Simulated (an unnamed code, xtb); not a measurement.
One start, two levels: F3Si (intended: SMILES F[Si](F)F), positions of Si2 and F4 exchanged.

```xyz
4

F     -0.1101     0.9803    -1.0745
Si     1.1818    -0.8531     0.0451
F     -1.2149    -0.4406     0.6831
F      0.1432     0.3133     0.3463
```
Charge 0, spin multiplicity 2.

With GFN2-xTB as run in xtb the first stationary point (minimum) lies 247.1 kcal/mol below the start; the intended bonds are there; point group C3v.

Question: What does r2SCAN/def2-TZVP, unrestricted as run in the unnamed code give from the same start?

Answer: The same connectivity: the first stationary point (minimum) lies 304.3 kcal/mol below the start; the intended bonds are there; point group C3v.
Bond lengths (Å): F1–Si2 1.584, Si2–F3 1.584, Si2–F4 1.584; angles (°): F1–Si2–F3 107.8, F1–Si2–F4 107.8, F3–Si2–F4 107.8. The atoms move far (RMSD 0.83 Å between start and end) as Si returns to the centre of the three F atoms.
GFN2-xTB: This xTB method has no spin polarisation; the multiplicity only sets the occupations.
r2SCAN: <S²> = 0.75. Bonds are judged by distance (1.2 times the sum of covalent radii, 1.32 for bridging hydrogen, 1.5 where pieces are held stiffly; atoms across a flat four-ring of two O, N, S or halogen bridges, and doubly bridged s-block atoms, are not joined).
